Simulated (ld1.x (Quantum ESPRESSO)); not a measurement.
Pseudopotential generation for neodymium (Nd): PAW, LDA (PZ), scalar-relativistic.

ld1.x (Quantum ESPRESSO) 7.5 input, shortened:

```
&input
   title='Nd', zed=60., rel=1, dft='PZ', iswitch=3,
   config='[Xe] 4f4 5d0 6s2 6p0'
 /
 &inputp
   pseudotype=3, lpaw=.true., tm=.true., lloc=-1, rcloc=0.85,
   nlcc=.true., new_core_ps=.true., rcore=0.35,
   which_augfun='PSQ', rmatch_augfun_nc=.true.
 /
8
5S  1  0   2.00   0.00  2.25  3.10  0.0
6S  2  0   2.00   0.00  2.25  3.10  0.0
5P  2  1   6.00   0.00  2.65  3.35  0.0
6P  3  1   0.00   0.00  2.65  3.35  0.0
5D  3  2   0.00   0.00  0.55  0.70  0.0
5D  3  2   0.00   4.00  0.55  0.70  0.0
4F  4  3   4.00   0.00  1.35  1.45  0.0
4F  4  3   0.00   0.35  1.35  1.45  0.0
 &test
   configts(1)='4f4 5s2 5p6 5d0 6s2 6p0'
 /
```

All-electron outer shells of the reference configuration (LDA (PZ), scalar-relativistic, ld1.x):

```json
{"shell": "4p", "level (eV)": "-225.46", "outermost node (bohr)": "0.32", "outermost maximum (bohr)": "0.59"}
{"shell": "4d", "level (eV)": "-116.56", "outermost node (bohr)": "0.29", "outermost maximum (bohr)": "0.62"}
{"shell": "5s", "level (eV)": "-40.57", "outermost node (bohr)": "0.72", "outermost maximum (bohr)": "1.32"}
{"shell": "5p", "level (eV)": "-22.16", "outermost node (bohr)": "0.77", "outermost maximum (bohr)": "1.50"}
{"shell": "6s", "level (eV)": "-3.64", "outermost node (bohr)": "1.77", "outermost maximum (bohr)": "3.74"}
{"shell": "5d", "level (eV)": "-2.06", "outermost node (bohr)": "0.88", "outermost maximum (bohr)": "2.27"}
{"shell": "4f", "level (eV)": "-1.94", "outermost node (bohr)": "–", "outermost maximum (bohr)": "0.67"}
{"shell": "6p", "level (eV)": "-1.28", "outermost node (bohr)": "2.13", "outermost maximum (bohr)": "5.04"}
```

(1) Does this generation succeed?

Answers

(1) No. ld1.x (Quantum ESPRESSO) 7.5 stopped with "compute_chi: chi too large beyond r_c": the function χ = (ε − T − V_loc)φ does not vanish beyond the cutoff radius. The 5d radius of 0.70 bohr lies inside the outermost node of the all-electron wave at 0.88 bohr.

Cost: the calculation behind this lasted 0.16 s of wall time on one thread (processor not recorded).
